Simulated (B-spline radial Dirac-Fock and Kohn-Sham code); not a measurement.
# What relativity does to the binding energies of U⁶⁹⁺

System: uranium as U⁶⁹⁺, configuration 1s2 2s2 2p6 3s2 3p6 3d5.

Both columns are ΔSCF binding energies of the configuration average from a B-spline atomic structure program: non-relativistic Hartree-Fock with a point nucleus, and Dirac-Fock with a finite nucleus and the Coulomb interaction alone, averaged over the two j levels with weights 2j+1.

```
shell  Hartree-Fock (eV)  Dirac-Fock (eV)  shift (eV)  shift (%)
   1s           106198.4         121646.1   +15447.68     +14.55
   2s            22631.3          27024.1    +4392.74     +19.41
   2p            22071.4          23669.0    +1597.59      +7.24
   3s             8927.3          10218.8    +1291.53     +14.47
   3p             8674.2           9234.0     +559.79      +6.45
   3d             8283.7           8354.6      +70.93      +0.86
```

Relativity binds 1s, 2s, 2p, 3s, 3p, 3d more strongly, among those listed most of all 2s in relative terms.

Values without a named source are computed, but for edge energies of neutral atoms, which are taken from tables.
